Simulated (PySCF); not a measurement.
¹⁹F chemical shifts

Averaged over atoms made equivalent by symmetry, fast rotation or ring inversion, non-relativistic Hamiltonian, in vacuum, one computed conformer. GFN2-xTB structure; shieldings: GIAO PBE0/pcSseg-1; PySCF 2.14.

Shieldings were converted by a linear fit to measured shifts: ¹⁹F (scatter 6.0 ppm rms, 7.0 ppm with the 5 outliers that the fit left out vs CFCl3, solution or neat liquid, with a term for F on sp3 carbon). A few per cent of atoms miss by over 2 rms, more outside the fitted compound classes.

(1) Give the ¹⁹F shifts of `CC(C)(C)OCC(F)=C(F)F`, `C[C@@H](C(F)(F)F)[C@](C)(F)C(=O)Cl`, `CC(C)(C)c1cc(F)pcn1`, `C[C@H]1OCC=C1OC(F)(F)F`, `C[C@@H]1CCC[C@@H]1OC(F)(F)F`.

(2) Match the shifts -61.0, -103.3, -120.5 ppm to `C=C(C)O/C=C/OC(F)(F)F`, `C=C(C)[P@]1(=NC)C=CC=C1F`, `N#Cc1ccccc1F`.

Results:

(1) 
```csv
compound,environment,δ (ppm)
[CH3:1][C:2]([CH3:3])([CH3:4])[O:5][CH2:6][C:7]([F:8])=[C:9]([F:10])[F:11],F10: vinylic fluorine,-97.6
[CH3:1][C:2]([CH3:3])([CH3:4])[O:5][CH2:6][C:7]([F:8])=[C:9]([F:10])[F:11],F11: vinylic fluorine,-114.6
[CH3:1][C:2]([CH3:3])([CH3:4])[O:5][CH2:6][C:7]([F:8])=[C:9]([F:10])[F:11],F8: vinylic fluorine,-173.3
[CH3:1][C@@H:2]([C:3]([F:4])([F:5])[F:6])[C@:7]([CH3:8])([F:9])[C:10](=[O:11])[Cl:12],F4/5/6: fluorine of a CF3 group (×3),-68.7
[CH3:1][C@@H:2]([C:3]([F:4])([F:5])[F:6])[C@:7]([CH3:8])([F:9])[C:10](=[O:11])[Cl:12],F9: fluorine on an sp3 carbon,-161.3
CC(C)(C)c1cc(F)pcn1,aryl fluorine,-64.4
C[C@H]1OCC=C1OC(F)(F)F,fluorine of an OCF3 group (×3),-61.1
C[C@@H]1CCC[C@@H]1OC(F)(F)F,fluorine of an OCF3 group (×3),-59.2
```

(2) -61.0: C=C(C)O/C=C/OC(F)(F)F (fluorine of an OCF3 group); -103.3: N#Cc1ccccc1F (aryl fluorine); -120.5: C=C(C)[P@]1(=NC)C=CC=C1F (vinylic fluorine).

Timing: 8 timed runs behind this (PBE0/pcSseg-1 NMR shielding; inputs of 13 to 22 atoms) needed 35 s to 3.9 min of wall time each (median 78 s), on one thread of Arm Neoverse V1 or Intel Xeon Platinum 8259CL (where recorded). Some hosts were shared, so the times are rough.
